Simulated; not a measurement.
A nudged elastic band was laid between two geometries of ClH3Sn + H3Si (9 atoms, charge 0, multiplicity 2).

Computed with an electronic-structure code, UKS PBE-D4/def2-SVP.

| Quantity | Value |
| --- | --- |
| movable images | 7 |
| climbing image | yes |
| spring | 5.0 eV/Å² |
| optimiser | quadratic models (default) |
| start path | through a guess of the saddle point |
| force threshold | 0.03 eV/Å |
| iteration limit | 60 |
| end points | relaxed |

Initial state:

```xyz
9
Properties=species:S:1:pos:R:3
Sn 0.000 0.000 -0.211
Cl 0.000 0.000 2.195
H 1.654 0.000 -0.702
H -0.826 1.432 -0.703
H -0.826 -1.432 -0.703
Si 0.000 0.000 5.369
H -0.774 -1.205 5.833
H 1.430 -0.068 5.833
H -0.657 1.272 5.833
```

Final state:

```xyz
9
Properties=species:S:1:pos:R:3
Sn 0.001 0.000 -0.427
Cl 0.000 0.000 3.288
H 1.637 0.000 -1.027
H -0.818 1.418 -1.026
H -0.818 -1.418 -1.026
Si 0.000 0.000 5.376
H -0.767 -1.194 5.862
H 1.418 -0.067 5.862
H -0.651 1.261 5.862
```

What changes between the two ends?

Bonds broken: Sn1–Cl2. Bonds formed: Cl2–Si6. ClH3Sn + H3Si becomes ClH3Si + H3Sn.

What energy profile does the band end with?

The run converged. The highest image is number 2 of 0 to 8, 0.007 eV above the first end and 0.591 eV above the last; the last end lies 0.584 eV below the first. The top lies less than 8 meV above the higher end, about what the thresholds resolve: that end is a shoulder or a very shallow well. A vibrational analysis at the climbing image gives one clearly imaginary mode, 93i cm⁻¹: a first-order saddle point.

```tsv
image	path coordinate (Å)	energy (eV)	Sn1–Cl2 (Å)	Cl2–Si6 (Å)
0	0.00	0.000	2.41	3.17
1	0.25	0.003	2.42	2.99
2	0.50	0.007	2.47	2.78
3	0.77	-0.085	2.70	2.45
4	1.04	-0.425	2.98	2.17
5	1.31	-0.529	3.20	2.10
6	1.57	-0.564	3.37	2.09
7	1.84	-0.580	3.54	2.09
8	2.11	-0.584	3.72	2.09
```

What is the geometry of the highest image?


```xyz
9
Properties=species:S:1:pos:R:3:forces:R:3
Sn 0.000 0.000 -0.066 0.00 0.00 -0.01
Cl 0.000 0.000 2.407 0.00 0.00 0.01
H 1.652 0.000 -0.574 0.00 0.00 0.00
H -0.825 1.430 -0.575 0.00 0.00 0.00
H -0.825 -1.430 -0.575 0.00 0.00 0.00
Si 0.000 0.000 5.184 0.00 0.00 0.01
H -0.773 -1.204 5.648 0.00 0.00 0.00
H 1.430 -0.067 5.647 0.00 0.00 0.00
H -0.656 1.272 5.648 0.00 0.00 0.00
```

The band took 6 iterations and about 2.5 core-minutes.

Time of the run: 41 s on 4 threads of Intel(R) Xeon(R) Platinum 8488C (Sapphire Rapids), on a shared host, peak memory 0.18 GiB.
